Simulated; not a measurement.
Reactions of ClH₅InNSi (`N[SiH](Cl)[InH2]`).

Isolated molecules relaxed with PBE0-D4/def2-TZVP; ΔE leaves out vibrations. CBS: MP2 limit from def2 TZ/QZ plus the TZ coupled-cluster correction, frozen cores. This one scheme is used for every species. Functionals use def2-TZVPP. B3LYP here is the variant with VWN-RPA as its local correlation; programs differ in this. def2 core potentials past Kr. For In, Sn outer-core shells are correlated without core-valence functions, which leaves a few kJ/mol of doubt a bond. One conformer a species, not always the lowest.

```csv
reaction,B3LYP-D4 (eV),PBE-D4 (eV),HF/CBS(def2) (eV),CCSD/CBS(def2) (eV),CCSD(T)/CBS(def2) (eV)
`N[SiH](Cl)[InH2]` → `[InH3]` + `N[Si]Cl`,1.45,1.54,1.38,1.57,1.58
`N[SiH](Cl)[InH2]` + `O=C=[N][SnH3]` → `N[SiH2][InH2]` + `O=C=[N][SnH2][Cl]`,0.24,0.27,0.15,0.21,0.22
`N[SiH](Cl)[InH2]` + H₂ → `N[SiH2][InH2]` + HCl,1.01,1.03,0.84,0.97,1.01
`N[SiH](Cl)[InH2]` → `[NH2][InH2]` + `[SiH]Cl`,2.64,2.70,2.58,2.65,2.66
`N[SiH](Cl)[InH2]` + H₂S → `N[SiH](S)Cl` + `[InH3]`,-0.40,-0.35,-0.50,-0.39,-0.39
`N[SiH](Cl)[InH2]` + `CO[SiH2]N` → `N[SiH2]O[SiH](N)Cl` + `[CH3][InH2]`,-1.84,-1.65,-1.97,-1.95,-1.94
`N[SiH](Cl)[InH2]` + H₂O → `N[SiH](O)Cl` + `[InH3]`,-0.89,-0.71,-1.19,-0.88,-0.85
`N[SiH](Cl)[InH2]` + CH₄ → `C[SiH](N)[InH2]` + HCl,1.31,1.27,1.37,1.26,1.26
`N[SiH](Cl)[InH2]` + `NCO[SiH2]N` → `NC[O][InH2]` + `N[SiH2][SiH](N)Cl`,0.95,0.82,1.21,0.99,0.94
`N[SiH](Cl)[InH2]` + SiH₄ → `N[SiH]([SiH3])[InH2]` + HCl,1.21,1.05,1.43,1.22,1.20
```

Largest T1 diagnostic: 0.016, for `NC[O][InH2]`.

Wall-clock times of runs on species here (2 to 13 atoms): PBE-D4/def2-TZVPP single point (24 runs), 0.1 to 7 s each on 2 to 4 threads, plus one NVIDIA H100 GPU for one of the runs; PBE0-D4/def2-TZVP vibrational analysis (21 runs), 0.15 s to 5.2 min each on 2 to 4 threads. They ran on various AMD EPYC and Arm Neoverse processors (where recorded). Some hosts and some GPUs were shared, and the program was a development build.
